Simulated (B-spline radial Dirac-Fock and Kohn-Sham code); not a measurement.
**Cross section and asymmetry of the 6p1/2 subshell of Bh⁷⁺**

System: bohrium as Bh⁷⁺ in the configuration [Rn] 5f14 (predicted ground configuration). The computed 6p1/2 threshold is 159.4 eV; without correlation, outer thresholds are uncertain by 1 to 2 eV.

The computed values come from a radial atomic solver: a relativistic central-field model (Hartree-Slater potential of the initial state, Latter tail, multipole expansion of the photon field, Dirac-Fock thresholds). Interchannel coupling and autoionising resonances are not included, so magnitudes near threshold are approximate.

| kinetic energy (eV) | σ (Mb) | β |
| --- | --- | --- |
| 1.5 | 0.357 | 1.94 |
| 2.3 | 0.351 | 1.93 |
| 3.7 | 0.343 | 1.92 |
| 5.7 | 0.330 | 1.89 |
| 9.0 | 0.311 | 1.86 |
| 14.0 | 0.284 | 1.82 |
| 21.9 | 0.248 | 1.76 |
| 34.2 | 0.202 | 1.67 |
| 53.5 | 0.151 | 1.55 |
| 83.7 | 0.101 | 1.37 |
| 130.9 | 0.0598 | 1.10 |
| 204.6 | 0.0313 | 0.75 |
| 319.9 | 0.0149 | 0.36 |

The cross section shows no minimum in this range. It is largest at the lowest energy, 0.357 Mb. β ranges from 0.17 (at 400.0 eV) to 1.94.
